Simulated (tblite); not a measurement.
C5H3FNO (doublet state).
Atom-mapped SMILES: `[N:1]=[CH:2][c:3]1[cH:4][cH:5][c:6]([F:7])[o:8]1` (hydrogens: H9 on C2; H10 on C4; H11 on C5)
Bond orders are those of one Lewis drawing.

Computed with GFN2-xTB (tblite), gas phase: L-BFGS steps from a force-field or distance-geometry start until the largest atomic force falls under 0.01 eV/Å.

Step 2: E = -648.5035 eV
```
atom  x, y, z in Å  |  force x, y, z in eV/Å
N1      2.9040    0.4599    0.0948    0.572   0.206   0.005
C2      2.0709   -0.4263    0.0295   -1.185  -0.796   0.000
C3      0.6083   -0.1904    0.0072   -0.170  -0.155  -0.051
C4     -0.0804    1.0023    0.0355    0.015  -0.183   0.075
C5     -1.4590    0.6788   -0.0073    0.224   0.152  -0.054
C6     -1.5124   -0.6783   -0.0733    0.135   0.281   0.047
F7     -2.6225   -1.4106   -0.1386    0.685  -0.231   0.019
O8     -0.2902   -1.2334   -0.0610   -0.106   0.059  -0.030
H9      2.3374   -1.5245   -0.0054   -0.206   0.762   0.007
H10     0.3488    1.9851    0.0988   -0.005  -0.156  -0.031
H11    -2.2995    1.3401   -0.0061    0.042   0.061   0.013
```

Step 3: E = -648.5559 eV
```
atom  x, y, z in Å  |  force x, y, z in eV/Å
N1      2.9028    0.4421    0.0929    0.089  -0.117  -0.007
C2      2.0468   -0.4387    0.0315   -0.503   0.567   0.023
C3      0.6016   -0.1955    0.0047   -0.061  -0.226  -0.001
C4     -0.0742    0.9960    0.0393   -0.280   0.045   0.009
C5     -1.4569    0.6850   -0.0101    0.385   0.256   0.012
C6     -1.5091   -0.6642   -0.0711    0.271  -0.132  -0.001
F7     -2.5904   -1.4177   -0.1376    0.175  -0.371  -0.003
O8     -0.2960   -1.2333   -0.0624   -0.074   0.105  -0.017
H9      2.3286   -1.4869   -0.0049   -0.019  -0.367  -0.020
H10     0.3468    1.9764    0.0973    0.128   0.009  -0.006
H11    -2.2946    1.3395   -0.0055   -0.111   0.232   0.010
```

Task: Estimate the geometry and energy of step 4. (The exact step hangs on the optimiser's Hessian estimate; all steps are aligned on step 3, rigid shifts and turns removed.)

Result: E = -648.5707 eV, largest force 0.345 eV/Å
```
atom  x, y, z in Å  |  force x, y, z in eV/Å
N1      2.9030    0.4356    0.0924    0.137   0.023   0.005
C2      2.0353   -0.4324    0.0324   -0.243   0.224   0.003
C3      0.5994   -0.1998    0.0042   -0.183   0.023   0.016
C4     -0.0767    0.9954    0.0402   -0.004   0.087   0.002
C5     -1.4513    0.6900   -0.0106   -0.025   0.111   0.009
C6     -1.5046   -0.6630   -0.0706    0.089  -0.029  -0.010
F7     -2.5809   -1.4244   -0.1374    0.139  -0.316  -0.002
O8     -0.2982   -1.2318   -0.0629    0.036  -0.025  -0.015
H9      2.3264   -1.4841   -0.0052   -0.074  -0.264  -0.013
H10     0.3482    1.9746    0.0969    0.134   0.003  -0.003
H11    -2.2950    1.3426   -0.0053   -0.006   0.163   0.008
```

The energy changes by -0.0147 eV. The first-order estimate −F·Δx gives -0.0209 eV and the mean of the old and new forces, exact on a quadratic surface, -0.0147 eV. The step makes an angle of 39° with the force vector and moves no atom by more than 0.013 Å.

The cost below is that of the whole relaxation. Hardware: Intel Xeon at 2.50 GHz, one thread, shared host. Cost: 0.41 s.
